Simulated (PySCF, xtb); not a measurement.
## CHSSi2+: which of two structures lies lower

Structure X is `[Si]=C[Si]#[S+]`, a singlet and structure Y is a singlet given by its coordinates. Both are isolated ions in the gas phase, relaxed with B3LYP-D3(BJ)/def2-SVP.

X (Å):

```csv
atom,x (Å),y (Å),z (Å)
C,-0.4295,0.2937,-2.5110
S,-3.2807,-1.8716,-1.7811
Si,-1.7646,-0.7602,-2.1064
Si,-0.1248,1.3436,-3.8907
H,0.3732,0.2941,-1.7457
```

Y (Å):

```xyz
5

C    -1.1464   -0.1415   -1.5063
S    -0.8044   -0.0686   -4.5221
Si    0.1915    0.2054   -2.6325
Si   -2.1969   -0.4271   -2.9181
H    -1.2688   -0.1679   -0.4210
```

Close contacts (Å): C1–Si3 1.78, C1–Si4 1.78, S2–Si3 2.15, S2–Si4 2.15, Si3–Si4 2.49, C1–H5 1.09.

Q: Estimate E(Y) − E(X) at the level CCSD(T)/def2-SVP + ΔMP2/def2-TZVPP.

A: Calculated at CCSD(T)/def2-SVP + ΔMP2/def2-TZVPP: E(Y) − E(X) = −13.1 kcal/mol, so structure Y lies lower.

The same difference at several levels:

```json
{"level": "B3LYP-D3(BJ)/def2-SVP", "geometry": "B3LYP-D3(BJ)/def2-SVP", "E(Y) − E(X) (kcal/mol)": "−4.7", "departure from the last row (kcal/mol)": "+8.3", "job, with rough time for the two": "optimisation, 93 s"}
{"level": "HF/def2-SVP", "geometry": "B3LYP-D3(BJ)/def2-SVP", "E(Y) − E(X) (kcal/mol)": "+15.5", "departure from the last row (kcal/mol)": "+28.5", "job, with rough time for the two": "part of the CCSD(T) run"}
{"level": "MP2/def2-SVP", "geometry": "B3LYP-D3(BJ)/def2-SVP", "E(Y) − E(X) (kcal/mol)": "−10.2", "departure from the last row (kcal/mol)": "+2.8", "job, with rough time for the two": "part of the CCSD(T) run"}
{"level": "CCSD(T)/def2-SVP", "geometry": "B3LYP-D3(BJ)/def2-SVP", "E(Y) − E(X) (kcal/mol)": "−4.9", "departure from the last row (kcal/mol)": "+8.2", "job, with rough time for the two": "single point"}
{"level": "CCSD(T)/def2-SVP + ΔMP2/def2-TZVPP", "geometry": "B3LYP-D3(BJ)/def2-SVP", "E(Y) − E(X) (kcal/mol)": "−13.1", "departure from the last row (kcal/mol)": "", "job, with rough time for the two": "single point, 50 s"}
```

HF/def2-SVP puts the two in the other order. The largest departure from CCSD(T)/def2-SVP + ΔMP2/def2-TZVPP is that of HF/def2-SVP, 28.5 kcal/mol. No reliable frequencies are at hand for Y, so it isn't confirmed as a minimum. Levels run at GFN2-xTB geometries aren't shown. The last row adds to CCSD(T) the change of the MP2 difference between the two basis sets, here −8.2 kcal/mol, a large step that makes the value less sure.

The T1 diagnostic of structures X and Y is large, so the coupled-cluster value is less sure. The correlated steps freeze 16 core orbitals. Codes used: PySCF 2.14.0, xtb 6.7.1; the last row on 2 threads of Intel(R) Xeon(R) Processor @ 2.50GHz (Skylake/Cascade Lake) on a shared host.

Wall times with 5 atoms in the input: PySCF (9 runs), 2 to 95 s each. They ran on 2 threads of Intel Xeon at 2.5 GHz (Skylake/Cascade Lake). Each time covers all that its run computed. The machines were shared, so the times are rough.
